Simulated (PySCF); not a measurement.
Isomers of C4H17N3Si3, mass 191.073 u with the commonest isotopes. Level of theory: PySCF 2.14.0, PBE0-D3(BJ)/def2-SVP geometry optimisation, gas phase. One conformer each, none proved a minimum here; rigid rotors.

Question: Order these by rotational constant B, largest first.
A. `[CH3:1][CH2:2][CH2:3][Si@@H:4]1[NH:5][SiH2:6][NH:7][Si@H:8]([CH3:9])[NH:10]1` with C1–C2–C3–Si4 178°, C2–C3–Si4–N5 174°
B. `[NH2:1][SiH2:2][N:3]([SiH3:4])[SiH2:5][N:6]1[CH2:7][CH2:8][CH2:9][CH2:10]1` with H–N1–Si2–N3 -136° and 75°, N1–Si2–N3–Si4 -102°, Si2–N3–Si5–N6 -112°, N3–Si5–N6–C7 -137°, Si5–N6–C7–C8 -122°, N6–C7–C8–C9 -22°, C7–C8–C9–C10 -1°, C8–C9–C10–N6 24°
C. `[CH3:1][C:2]([CH3:3])([CH3:4])[N:5]1[SiH2:6][NH:7][SiH2:8][NH:9][SiH2:10]1` with C2–N5–Si6–N7 -130°, N5–Si6–N7–Si8 -58°, Si6–N7–Si8–N9 18°, N7–Si8–N9–Si10 42°
D. `[CH3:1][CH2:2][CH2:3][Si@@H:4]1[NH:5][SiH2:6][NH:7][Si@@H:8]([CH3:9])[NH:10]1` with C1–C2–C3–Si4 -65°, C2–C3–Si4–N5 -162°, C3–Si4–N5–Si6 -168°, Si4–N5–Si6–N7 9°, N5–Si6–N7–Si8 40°, Si6–N7–Si8–C9 -163°

Answer: C (603.2 MHz), D (583.3 MHz), B (521.8 MHz), A (504.3 MHz).

Question: Order these by dipole moment, smallest first.
A. `[CH3:1][C:2]([CH3:3])([CH3:4])[N:5]1[SiH2:6][NH:7][SiH2:8][NH:9][SiH2:10]1` with C2–N5–Si6–N7 -130°, N5–Si6–N7–Si8 -58°, Si6–N7–Si8–N9 18°, N7–Si8–N9–Si10 42°
B. `[NH2:1][SiH2:2][N:3]([SiH3:4])[SiH2:5][N:6]1[CH2:7][CH2:8][CH2:9][CH2:10]1` with H–N1–Si2–N3 -136° and 75°, N1–Si2–N3–Si4 -102°, Si2–N3–Si5–N6 -112°, N3–Si5–N6–C7 -137°, Si5–N6–C7–C8 -122°, N6–C7–C8–C9 -22°, C7–C8–C9–C10 -1°, C8–C9–C10–N6 24°
C. `[CH3:1][CH2:2][CH2:3][Si@@H:4]1[NH:5][SiH2:6][NH:7][Si@H:8]([CH3:9])[NH:10]1` with C1–C2–C3–Si4 178°, C2–C3–Si4–N5 174°

Answer: A (0.76 D), C (1.00 D), B (2.21 D).

Question: Order these by rotational constant A, largest first.
A. `[CH3:1][CH2:2][CH2:3][Si@@H:4]1[NH:5][SiH2:6][NH:7][Si@H:8]([CH3:9])[NH:10]1` with C1–C2–C3–Si4 178°, C2–C3–Si4–N5 174°
B. `[NH2:1][SiH2:2][N:3]([SiH3:4])[SiH2:5][N:6]1[CH2:7][CH2:8][CH2:9][CH2:10]1` with H–N1–Si2–N3 -136° and 75°, N1–Si2–N3–Si4 -102°, Si2–N3–Si5–N6 -112°, N3–Si5–N6–C7 -137°, Si5–N6–C7–C8 -122°, N6–C7–C8–C9 -22°, C7–C8–C9–C10 -1°, C8–C9–C10–N6 24°
C. `[CH3:1][C:2]([CH3:3])([CH3:4])[N:5]1[SiH2:6][NH:7][SiH2:8][NH:9][SiH2:10]1` with C2–N5–Si6–N7 -130°, N5–Si6–N7–Si8 -58°, Si6–N7–Si8–N9 18°, N7–Si8–N9–Si10 42°

Answer: C (1529 MHz), B (1292 MHz), A (1150 MHz).

| SMILES | point group | Ia (u·Å²) | Ib (u·Å²) | Ic (u·Å²) | κ | μa (D) | μb (D) | μc (D) |
| --- | --- | --- | --- | --- | --- | --- | --- | --- |
| CC(C)(C)N1[SiH2]N[SiH2]N[SiH2]1 | C1 | 330.56 | 837.88 | 999.93 | -0.81 | 0.70 | 0.06 | 0.29 |
| CCC[Si@@H]1N[SiH2]N[Si@H](C)N1 | C1 | 439.34 | 1002.21 | 1294.95 | -0.70 | 0.54 | 0.53 | 0.66 |
| N[SiH2]N([SiH3])[SiH2]N1CCCC1 | C1 | 391.06 | 968.53 | 1141.86 | -0.81 | 0.90 | 1.81 | 0.89 |
| CCC[Si@@H]1N[SiH2]N[Si@@H](C)N1 | C1 | 444.02 | 866.36 | 1229.72 | -0.53 | 0.81 | 0.38 | 0.56 |
| CC(C)[Si@@H]1N[SiH2]N[Si@@H](C)N1 | C1 | 435.20 | 825.45 | 1078.83 | -0.58 | 0.15 | 0.91 | 0.60 |

Cost: 5 timed runs behind this (PBE0-D3(BJ)/def2-SVP geometry optimisation; inputs of 27 atoms) took 21 to 33 min of wall time each (median 28 min), on one thread of AMD EPYC or Intel Xeon at 2.5 GHz. The hosts were shared, so the times are rough.
